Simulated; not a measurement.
Species: Lv X. Configuration: [Hg] 5f14 6p5 6d8 (not the ground configuration).

All-electron calculation, scalar-relativistic Kohn-Sham, BLYP, spin-polarised, spherical densities, finite nucleus; open shells are filled with parallel spins first (spin-orbit coupling, left out, can overturn this in heavy ions); Fermi nuclear charge, rms radius 6.12 fm (estimated from 0.836 A^(1/3) + 0.57 fm). Program: a radial shooting solver on a logarithmic mesh with Libxc functionals.

Energy parts (eV):
| part | energy |
|---|---|
| total | -1404753.70 |
| kinetic | 1923672.88 |
| electron-nucleus | -3787444.45 |
| Hartree | 478828.21 |
| exchange-correlation | -19810.34 |

Orbitals (lengths in bohr, moments of r in powers of bohr; <r^-3> diverges for s and p1/2):
| orbital | occ. | eigenvalue (eV) | <r^-3> |
|---|---|---|---|
| 1s up | 1 | -212140.4 | - |
| 1s down | 1 | -212140.3 | - |
| 2s up | 1 | -44095.18 | - |
| 2s down | 1 | -44094.98 | - |
| 2p up | 3 | -32247.02 | 138400 |
| 2p down | 3 | -32246.80 | 138400 |
| 3s up | 1 | -12022.96 | - |
| 3s down | 1 | -12022.82 | - |
| 3p up | 3 | -8878.915 | 37000 |
| 3p down | 3 | -8878.780 | 37000 |
| 3d up | 5 | -7113.568 | 3063 |
| 3d down | 5 | -7113.392 | 3063 |
| 4s up | 1 | -3594.709 | - |
| 4s down | 1 | -3594.480 | - |
| 4p up | 3 | -2579.233 | 10910 |
| 4p down | 3 | -2579.024 | 10910 |
| 4d up | 5 | -1908.882 | 856.4 |
| 4d down | 5 | -1908.647 | 856.4 |
| 4f up | 7 | -1305.703 | 201.0 |
| 4f down | 7 | -1305.478 | 201.0 |
| 5s up | 1 | -1065.064 | - |
| 5s down | 1 | -1064.587 | - |
| 5p up | 3 | -723.4276 | 3214 |
| 5p down | 3 | -723.0011 | 3213 |
| 5d up | 5 | -475.3788 | 226.1 |
| 5d down | 5 | -474.9101 | 226.2 |
| 5f up | 7 | -250.7391 | 41.04 |
| 5f down | 7 | -250.0089 | 41.22 |
| 6s up | 1 | -314.7027 | - |
| 6s down | 1 | -313.1259 | - |
| 6p up | 3 | -215.4733 | 753.5 |
| 6p down | 2 | -213.1738 | 759.6 |
| 6d up | 5 | -141.6283 | 42.85 |
| 6d down | 3 | -139.2578 | 42.58 |

The highest occupied level is 6d down at -139.26 eV. Spin moment in Bohr magnetons: 3. Summed over all electrons, <r^2> = 36.03 bohr^2, which gives a Langevin (diamagnetic) susceptibility term of -28.5 x 10^-6 cm^3/mol.

Run time: the calculation behind this took 0.36 s of wall time on one thread (processor not recorded).
